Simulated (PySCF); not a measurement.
Positional isomers: azulene hydroxy+boryl. Isolated molecules, 0 K electronic values unless said otherwise. One relaxed conformer stands for each flexible species; it need not be the lowest. Strings in code marks are SMILES. Quantity: electronic energy of isomers of C10H9BO relative to `Bc1c(O)cc2cccccc1-2` (H–B–C–C torsion -180°, C–C–O–H torsion 0°). Level 1: PBE-D3(BJ)/def2-TZVP // PBE0-D3(BJ)/def2-SVP (PySCF). Level 2: ωB97X-D3(BJ)/def2-TZVP // PBE0-D3(BJ)/def2-SVP (PySCF).

```json
[
 {"case": "`Bc1cc2cccc-2ccc1O` (H–B–C–C torsion -180°, C–C–O–H torsion 0°)", "level 1 (kcal/mol)": "6.3", "level 2 (kcal/mol)": "6.8"},
 {"case": "`Bc1ccc2cccc(O)cc1-2` (H–B–C–C torsion 0°, C–C–O–H torsion 180°)", "level 1 (kcal/mol)": "7.0", "level 2 (kcal/mol)": "6.5"},
 {"case": "`Bc1cc2ccc(O)ccc-2c1` (H–B–C–C torsion 0°, C–C–O–H torsion 180°)", "level 1 (kcal/mol)": "10.6", "level 2 (kcal/mol)": "9.3"},
 {"case": "`Bc1ccc2cc(O)cc-2cc1` (H–B–C–C torsion 0°, C–C–O–H torsion -180°)", "level 1 (kcal/mol)": "13.1", "level 2 (kcal/mol)": "withheld"},
 {"case": "`Bc1cc(O)cc2cccc-2c1` (H–B–C–C torsion -180°, C–C–O–H torsion 180°)", "level 1 (kcal/mol)": "15.3", "level 2 (kcal/mol)": "15.3"},
 {"case": "`Bc1ccc(O)cc2cccc1-2` (H–B–C–C torsion 0°, C–C–O–H torsion -180°)", "level 1 (kcal/mol)": "19.4", "level 2 (kcal/mol)": "18.5"},
 {"case": "`Bc1c(O)cccc2cccc1-2` (H–B–C–C torsion 91°, C–C–O–H torsion -180°)", "level 1 (kcal/mol)": "22.5", "level 2 (kcal/mol)": "20.0"}
]
```

Problem. Fit level 2 = a + b·x to the 6 complete rows by least squares, with x = level 1 in kcal/mol. Give a, b and the rms residual, and predict the withheld value.

Solution. Means of the 6 rows: x̄ = 13.517, ȳ = 12.733 kcal/mol. Σ(x − x̄)² = 221.55 and Σ(x − x̄)(y − ȳ) = 197.24, so b = 0.890 and a = ȳ − b·x̄ = 0.70 kcal/mol. The rms residual is 0.70 kcal/mol. At x = 13.1 the line gives 12.4 kcal/mol. The run for `Bc1ccc2cc(O)cc-2cc1` (H–B–C–C torsion 0°, C–C–O–H torsion -180°) gave 12.8 kcal/mol, so the line is off by 0.4 kcal/mol, within twice the rms residual.

Codes: PySCF.
